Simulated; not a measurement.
`C=[C](C)[AlH2]` + `C=C(O)[SiH2]O` → `C=[C]([AlH2])[SiH2]O` + `C=C(C)O`  (formal exchange of groups at the Al–C bond)

Program: an electronic-structure code. Geometries: PBE0-D4/def2-TZVP. ΔE: electronic, gas phase. CCSD(T)/CBS adds triple-zeta CCSD(T) − MP2 to the extrapolated MP2 energy (def2 sets, frozen cores). DFT in def2-TZVPP. Each species was taken in one conformer, which may not be the lowest.

```tsv
level	ΔE (eV)
B2PLYP	-0.30
HF/def2-TZVPP	-0.36
CCSD(T)/def2-TZVPP	-0.32
HF/CBS(def2)	-0.36
```

Question: What does CCSD(T)/CBS give? (An estimate is asked.)

Answer: The calculation gave: -0.32 eV. The listed levels differ from it by 0.02, -0.04, 0.00, -0.04 eV.

Largest T1 diagnostic among the species: 0.012.

From PBE to PBE0 (25 % exact exchange), in def2-TZVPP and without D4, ΔE moves by −0.04 eV. Leaving LDA and LC-ωPBE aside and taking each functional with its dispersion term where it has one, the values, not all of them listed here, spread over 0.10 eV, from B97M-V to BLYP-D4.

CCSD(T)/CBS has its own doubt, a few kJ/mol and more with outer-core shells, so smaller differences from it don't rank the levels.

Wall-clock times of runs on species here (10 to 12 atoms): BLYP-D4/def2-TZVPP single point (4 runs), 1.2 to 2.5 s each; CCSD(T)/def2-TZVPP single point (4 runs), 44 s to 5.1 min each. They ran on 2 to 4 threads of Arm Neoverse V1 or Arm Neoverse V2 (where recorded). Some hosts were shared with other jobs. The program was a development build.
